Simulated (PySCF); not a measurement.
A PySCF script (with the pyscf-properties extension) for the NMR shieldings of SMILES N#C[CH2][GeH]([GeH3])[GeH3], C₂H₉Ge₃N, on a GFN2-xTB geometry:

```python
import basis_set_exchange as bse
import numpy as np
from pyscf import gto, dft
from pyscf.prop import nmr

atoms = """
N    -2.772376    1.273905    0.669570
C    -2.330543    0.320512    0.208784
C    -1.610977   -0.769896   -0.346272
Ge    0.259261   -0.007938   -0.606902
Ge    1.856036   -1.733947   -0.076189
Ge    0.271928    2.106296    0.547932
H    -2.052153   -1.089538   -1.289578
H    -1.602913   -1.607761    0.352839
H     0.323643    0.226705   -2.119127
H     2.894363   -1.313825    0.920817
H     1.204921   -2.947066    0.529099
H     2.621873   -2.240786   -1.261084
H    -0.135534    1.974726    1.978750
H    -0.593762    3.130171   -0.102991
H     1.661819    2.686430    0.572440
"""
names = dict.fromkeys(["N", "C", "Ge", "H"], "pcSseg-1")
basis = {el: gto.basis.parse(bse.get_basis(n, elements=[el], fmt="nwchem")) for el, n in names.items()}
mol = gto.M(atom=atoms, basis=basis, charge=0, verbose=0)
mf = dft.RKS(mol, xc="PBE0")
mf.grids.level = 2
mf.grids.alignment = dft.numint.BLKSIZE   # the property module wants whole blocks of grid points
mf.conv_tol = 1e-9
mf.kernel()

calc = nmr.RKS(mf)   # GIAO
C = mf.mo_coeff
Co = C[:, mf.mo_occ > 0]
resp = mf.gen_response(singlet=True, hermi=2)
def vind(x):   # induced exchange potential for any number of trial vectors
    d = np.einsum("pi,xij,qj->xpq", C, 2 * x.reshape(-1, C.shape[1], Co.shape[1]), Co, optimize=True)
    return np.einsum("xpq,pi,qj->xij", resp(d - d.transpose(0, 2, 1)), C, Co, optimize=True).ravel()
mo1, _ = nmr.rhf.solve_mo1(calc, with_cphf=vind)
sigma = calc.kernel(mo1)
for i, s in enumerate(sigma):   # ppm
    w = np.linalg.eigvalsh((s + s.T) / 2)
    print("%2d %-2s iso %8.1f  s11 %8.1f  s22 %8.1f  s33 %8.1f" % (i, mol.atom_pure_symbol(i), w.mean(), *w))
```

Q: Give the expected output.

A: 
```
 0 N  iso    -33.1  s11   -207.6  s22   -161.6  s33    269.9
 1 C  iso     58.6  s11    -66.6  s22    -44.2  s33    286.5
 2 C  iso    187.8  s11    177.8  s22    186.1  s33    199.4
 3 Ge iso   1529.3  s11   1376.3  s22   1545.1  s33   1666.5
 4 Ge iso   1660.8  s11   1604.5  s22   1646.1  s33   1731.7
 5 Ge iso   1657.3  s11   1625.4  s22   1656.7  s33   1689.9
 6 H  iso     29.8  s11     24.2  s22     27.1  s33     38.2
 7 H  iso     30.1  s11     24.0  s22     29.0  s33     37.3
 8 H  iso     27.0  s11     20.7  s22     21.6  s33     38.6
 9 H  iso     28.2  s11     20.7  s22     23.6  s33     40.5
10 H  iso     28.4  s11     21.0  s22     23.6  s33     40.5
11 H  iso     28.2  s11     20.9  s22     22.4  s33     41.2
12 H  iso     28.0  s11     21.3  s22     22.9  s33     40.0
13 H  iso     27.9  s11     20.5  s22     22.6  s33     40.5
14 H  iso     28.3  s11     21.0  s22     23.1  s33     40.9
```

These numbers come from an equivalent density-fitted implementation of the same equations, which agrees with the script to about 0.01 ppm for H and up to a few tenths of a ppm for heavy atoms, so last digits may differ.

Relativistic effects, spin–orbit coupling among them, are left out; they matter for Ge and for the light atoms bonded to it.

Size and cost of the density-fitted run: 219 basis functions, 55 s wall time on 1 thread of an Arm Neoverse V1, shared host; peak memory 0.98 GiB.
